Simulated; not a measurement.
Values are calculated unless marked as measured or tabulated.
Correlation energies from several functionals, in hartree. Species: Mo+ [Kr] 4d5; Cn [Rn] 5f14 6d10 7s2; Ge4+ [Ar] 3d10; Rn3+ [Hg] 6p3; Mn23+ [He]. Code: a radial shooting solver on a logarithmic mesh with Libxc functionals. Model: non-relativistic Kohn-Sham, PBE, spin-polarised, spherical densities, point nucleus. Every spin shell is full or empty, so the densities are truly spherical. Functionals are evaluated on that one density, not self-consistently.

functional	Mo+	Cn	Ge4+	Rn3+	Mn23+
PW92	-3.7982	-12.205	-2.6717	-8.8252	-0.25551
VWN5	-3.8159	-12.251	-2.6845	-8.8611	-0.25635
Wigner	-2.0750	-6.0869	-1.5131	-4.4466	-0.11142
PBE	-2.0738	-7.4206	-1.4087	-5.1961	-0.048195
PBEsol	-2.3581	-8.2425	-1.6082	-5.8126	-0.062896
LYP	-1.9984	-6.2578	-1.4042	-4.5516	-0.049939
P86	-2.3496	-8.2945	-1.5964	-5.8388	-0.16696
AM05	-3.5275	-11.581	-2.4679	-8.3304	-0.22264
OP (B88)	-1.9312	-6.1745	-1.3753	-4.4639	-0.081594
TPSS	-2.0730	-7.4158	-1.4116	-5.1917	-0.049192
revTPSS	-2.0996	-7.4677	-1.4299	-5.2326	-0.051027
SCAN	-2.0717	-7.4755	-1.4008	-5.2229	-0.045247
B95	-2.4999	-9.2860	-1.7066	-6.4842	-0.093181
Tao-Mo	-1.9923	-7.2921	-1.3462	-5.0832	-0.033545

Timing: 5 timed runs behind this took 0.05 to 0.34 s of wall time each (median 0.19 s), on one thread (processor not recorded).
